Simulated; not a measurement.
Reaction (substitution at a C–Si bond): `C[SiH2]C(F)S` + `BN` → `BNC(F)S` + `C[SiH3]`

Computed with an electronic-structure code on PBE0-D4/def2-TZVP structures; ΔE is electronic, products minus reactants. CCSD(T)/CBS adds triple-zeta CCSD(T) − MP2 to the extrapolated MP2 energy (def2 sets, frozen cores). This one scheme is used for every species. Functionals use def2-TZVPP. B3LYP here is the variant with VWN-RPA as its local correlation; programs differ in this. Each species was taken in one conformer, which may not be the lowest.

| level | ΔE (kJ/mol) | difference from CCSD(T)/CBS |
| --- | --- | --- |
| PBE-D4 | 41.4 | 0.6 |
| B3LYP-D4 | 40.6 | -0.2 |
| ωB97X-V | 36.5 | -4.3 |
| ωB97M-V | 40.2 | -0.6 |
| r2SCAN | 39.6 | -1.2 |
| MP2/def2-TZVPP | 38.8 | -2.0 |
| CCSD/def2-TZVPP | 35.8 | -5.0 |
| HF/def2-QZVPP | 29.5 | -11.3 |
| MP2/def2-QZVPP | 41.5 | 0.7 |
| SCS-MP2/def2-QZVPP | 38.8 | -2.0 |
| CCSD(T)/CBS | 40.8 | 0 |

Largest T1 diagnostic among the species: 0.013.

In def2-TZVPP, CCSD(T) changes the Hartree–Fock value by +7.2 kJ/mol (the triples alone add +0.6 kJ/mol) and MP2 changes it by +9.7 kJ/mol.

CCSD(T)/CBS has its own doubt, a few kJ/mol and more with outer-core shells, so smaller differences from it don't rank the levels.

Wall times of runs on species here (6 to 12 atoms): PBE-D4/def2-TZVPP single point (4 runs), 0.7 to 1.8 s each; CCSD(T)/def2-TZVPP single point (4 runs), 2.1 to 93 s each. They ran on 2 to 4 threads of Arm Neoverse V2 or Intel Xeon Platinum 8559C (where recorded). Some hosts were shared, so the times are rough. The program was a development build.
